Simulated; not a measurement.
The numbers below are computed, except where a source is named.
Species: neutral oganesson. Configuration: [Rn] 5f14 6d10 7s1 7p6 6f1 (a chosen configuration; the ground configuration is not known).

Code: a radial shooting solver on a logarithmic mesh with Libxc functionals. Model: Dirac Kohn-Sham, Wu-Cohen GGA, spin-unpolarised, spherical densities, finite nucleus; open shells fill j = l - 1/2 first; Fermi nuclear charge, rms radius 6.14 fm (estimated from 0.836 A^(1/3) + 0.57 fm).

Energy parts (eV):
total: -1492212.26
kinetic: 2280307.74
electron-nucleus: -4269824.07
Hartree: 518574.88
exchange-correlation: -21270.82

Orbitals (lengths in bohr, moments of r in powers of bohr; r(90%) holds 90 % of the orbital's charge):
| orbital | occ. | eigenvalue (eV) | r(90%) |
|---|---|---|---|
| 1s1/2 | 2 | -221544.9 | 0.0171 |
| 2s1/2 | 2 | -46277.09 | 0.0590 |
| 2p1/2 | 2 | -45400.08 | 0.0489 |
| 2p3/2 | 4 | -30625.21 | 0.0685 |
| 3s1/2 | 2 | -12573.53 | 0.145 |
| 3p1/2 | 2 | -12081.98 | 0.137 |
| 3p3/2 | 4 | -8475.905 | 0.172 |
| 3d3/2 | 4 | -7643.255 | 0.152 |
| 3d5/2 | 6 | -7073.538 | 0.161 |
| 4s1/2 | 2 | -3707.120 | 0.299 |
| 4p1/2 | 2 | -3451.782 | 0.295 |
| 4p3/2 | 4 | -2405.894 | 0.359 |
| 4d3/2 | 4 | -1995.696 | 0.354 |
| 4d5/2 | 6 | -1837.878 | 0.370 |
| 4f5/2 | 6 | -1302.044 | 0.350 |
| 4f7/2 | 8 | -1254.815 | 0.357 |
| 5s1/2 | 2 | -1030.688 | 0.574 |
| 5p1/2 | 2 | -910.9610 | 0.583 |
| 5p3/2 | 4 | -599.4280 | 0.706 |
| 5d3/2 | 4 | -421.7126 | 0.750 |
| 5d5/2 | 6 | -379.5667 | 0.785 |
| 6s1/2 | 2 | -227.3256 | 1.13 |
| 6p1/2 | 2 | -180.1685 | 1.19 |
| 5f5/2 | 6 | -166.2348 | 0.901 |
| 5f7/2 | 8 | -156.4362 | 0.922 |
| 6p3/2 | 4 | -105.5873 | 1.49 |
| 6d3/2 | 4 | -47.9506 | 1.82 |
| 6d5/2 | 6 | -40.8893 | 1.93 |
| 7s1/2 | 1 | -34.9723 | 2.53 |
| 7p1/2 | 2 | -22.1820 | 2.91 |
| 7p3/2 | 4 | -11.7394 | 3.91 |
| 6f5/2 | 1 | -0.4186 | 23.6 |

The highest occupied level is 6f5/2 at -0.419 eV. Summed over all electrons, <r^2> = 400.3 bohr^2, which gives a Langevin (diamagnetic) susceptibility term of -317 x 10^-6 cm^3/mol. The electron density at the nucleus is 6.096e+07 e/bohr^3.

Empty levels of this run are not shown, since the potential may be unsettled where no density lies.

The calculation behind this needed 0.47 s of wall time on one thread (processor not recorded).
